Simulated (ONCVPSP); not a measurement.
## americium: one change to an ONCV potential, before and after

- Element: americium
- Generator: ONCVPSP 4.0.1
- Type: optimised norm-conserving Vanderbilt (ONCV)
- Functional: PBE
- Relativity: scalar-relativistic
- Frozen core: [Xe] 4f14 5d10
- Valence charge: 17
- Reference configuration: 5f7 6s2 6p6 7s1.5 (charge +0.5)
- Partial waves: 6s+7s: rc 2.45 bohr, ncon 4, nbas 7, qcut 5.5 1/bohr, 2 projectors; 6p: rc 1.65 bohr, ncon 3, nbas 7, qcut 4.6 1/bohr, 1 projector; d scattering state at 0.08 Ha: rc 2.25 bohr, ncon 4, nbas 7, qcut 4.2 1/bohr, 2 projectors, debl 3.8 Ha; 5f: rc 1.65 bohr, ncon 5, nbas 10, qcut 12.2 1/bohr, 2 projectors, debl 0.8 Ha
- Local potential: polynomial inside 1.15 bohr (lpopt 5, dvloc0 0 Ha)
- Core correction: Teter function, fcfact 1.75, rcfact 1.2

In the d channel the program set the typed energies aside and used 0.050, 3.850 Ha.

All-electron outer shells of the reference configuration (PBE, scalar-relativistic, ld1.x):

```
shell  level (eV)  outermost node (bohr)  outermost maximum (bohr)
   6s      -53.85                   0.73                      1.26
   6p      -25.89                   0.83                      1.52
   7s       -6.37                   1.65                      3.35
   5f       -5.53                   0.41                      0.96
```

Change: all radii but the core radius scaled by about 0.80 (s 1.94, p 1.32, d 1.80, f 1.32 bohr); local potential polynomial inside 0.92 bohr (lpopt 5, dvloc0 0 Ha).

Cutoffs: the cutoffs (Ha) at which the residual kinetic energy of the hardest occupied pseudo-wave falls to 1 and 0.1 mHa per electron; they do not see the model core or the augmentation charge, which bear on the density cutoff. Errors are all-electron minus pseudo energies relative to the spin-unpolarised reference configuration.

**Question.** Predict the effect on cutoff, ghosts and configuration errors.

**Answer.** The potential gets harder (51 Ha and 73 Ha → 60 Ha and 95 Ha); both files keep a bound ghost (p, s); the lowest positive-energy flag moves from d at 121.1 eV to d at 24.7 eV; the errors of the 3 common tests hardly move. A smaller radius makes the pseudo-wave follow the all-electron one further in, where it bends more sharply, so more plane waves are needed.

| quantity | base | changed |
| --- | --- | --- |
| cutoff, loose | 51 Ha | 60 Ha |
| cutoff, tight | 73 Ha | 95 Ha |
| loose cutoff by channel | s 9.4 Ha, p 34 Ha, f 51 Ha | s 13 Ha, p 28 Ha, f 60 Ha |
| bound ghosts | s, p | s, p |
| GHOST(+) flags under 300 eV | d at 121.1 eV | d at 24.7 eV, s at 160.4 eV |
| tests with a reliable result | 3 of 4 | 3 of 4 |
| error for 5f7 6s2 6p6 7s2, meV [ΔE -2.55 eV] | +1.8 | +1.7 |
| error for 5f7 6s2 6p6 7s1, meV [ΔE 3.84 eV] | -3.0 | -3.0 |
| error for 5f7 6s2 6p6 7s0, meV [ΔE 15.72 eV] | -10 | -11 |
| rms error of d²Exc/dni dnj with the model core, mHa | 3.28 | 3.15 |

 A true bound ghost makes a file unfit for plane-wave use even where its test errors are small: the radial tests pick states by their node count and pass the ghost by.

Run times: two timed runs behind this took 5.5 s of wall time each, on one thread (processor not recorded).
